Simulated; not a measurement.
Rf IV, configuration [Xe] 4f14 5d10 5f14 6p6 7s1 7p2 (not the ground configuration). Method: Dirac Kohn-Sham, PBE, spin-unpolarised, spherical densities, finite nucleus; open shells fill j = l - 1/2 first; Fermi nuclear charge, rms radius 5.95 fm (estimated from 0.836 A^(1/3) + 0.57 fm); computed with a radial shooting solver on a logarithmic mesh with Libxc functionals.

Unscreened Slater integrals over Kohn-Sham orbitals (hartree). Large and small components are both included. Empty in this configuration: 7p3/2.

\begin{tabular}{lr}
integral & value \\ \hline
F0(7p1/2,7p1/2) & 0.31428 \\
F0(7p1/2,7s1/2) & 0.33241 \\
G1(7p1/2,7s1/2) & 0.22497 \\
F0(7p1/2,5f7/2) & 0.39976 \\
G4(7p1/2,5f7/2) & 0.019868 \\
F0(7p1/2,5f5/2) & 0.40062 \\
G2(7p1/2,5f5/2) & 0.021071 \\
F0(7p1/2,7p3/2) & 0.29111 \\
G2(7p1/2,7p3/2) & 0.14693 \\
F0(7s1/2,7s1/2) & 0.35588 \\
F0(7s1/2,5f7/2) & 0.44720 \\
G3(7s1/2,5f7/2) & 0.026345 \\
F0(7s1/2,5f5/2) & 0.44830 \\
G3(7s1/2,5f5/2) & 0.025396 \\
F0(7s1/2,7p3/2) & 0.30383 \\
G1(7s1/2,7p3/2) & 0.15630 \\
F0(5f7/2,5f7/2) & 0.98639 \\
F2(5f7/2,5f7/2) & 0.49677 \\
F4(5f7/2,5f7/2) & 0.32749 \\
F6(5f7/2,5f7/2) & 0.24173 \\
F0(5f7/2,5f5/2) & 0.99853 \\
F2(5f7/2,5f5/2) & 0.50279 \\
F4(5f7/2,5f5/2) & 0.33156 \\
G2(5f7/2,5f5/2) & 0.50172 \\
G4(5f7/2,5f5/2) & 0.33098 \\
G6(5f7/2,5f5/2) & 0.24438 \\
F0(5f7/2,7p3/2) & 0.35358 \\
F2(5f7/2,7p3/2) & 0.065414 \\
G2(5f7/2,7p3/2) & 0.017056 \\
G4(5f7/2,7p3/2) & 0.015582 \\
F0(5f5/2,5f5/2) & 1.0112 \\
F2(5f5/2,5f5/2) & 0.50947 \\
F4(5f5/2,5f5/2) & 0.33619 \\
F0(5f5/2,7p3/2) & 0.35425 \\
F2(5f5/2,7p3/2) & 0.063853 \\
G2(5f5/2,7p3/2) & 0.016534 \\
G4(5f5/2,7p3/2) & 0.015109 \\
F0(7p3/2,7p3/2) & 0.27408 \\
F2(7p3/2,7p3/2) & 0.15243 \\
\end{tabular}

Time and hardware: the run behind this took 0.27 s of wall time on one thread (processor not recorded).
